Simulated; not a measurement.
Values are calculated unless marked as measured or tabulated.
Rn+, 85 electrons, occupied as [Hg] 6p5. Level of theory: scalar-relativistic Kohn-Sham, SCAN, spin-unpolarised, spherical densities, finite nucleus; meta-GGA in the generalised Kohn-Sham scheme; Fermi nuclear charge, rms radius 5.6915 fm (a radial shooting solver on a logarithmic mesh with Libxc functionals).

X-ray form factor f0, the Fourier transform of the density (f0(0) = 85):

sin(theta)/lambda (1/angstrom),f0 (electrons)
0.05,83.846
0.1,80.777
0.15,76.667
0.2,72.321
0.25,68.181
0.3,64.372
0.4,57.617
0.5,51.734
0.6,46.620
0.8,38.484
1,32.334
1.25,26.276
1.5,21.627
2,16.054

The run behind this took 0.15 s on one thread (processor not recorded).
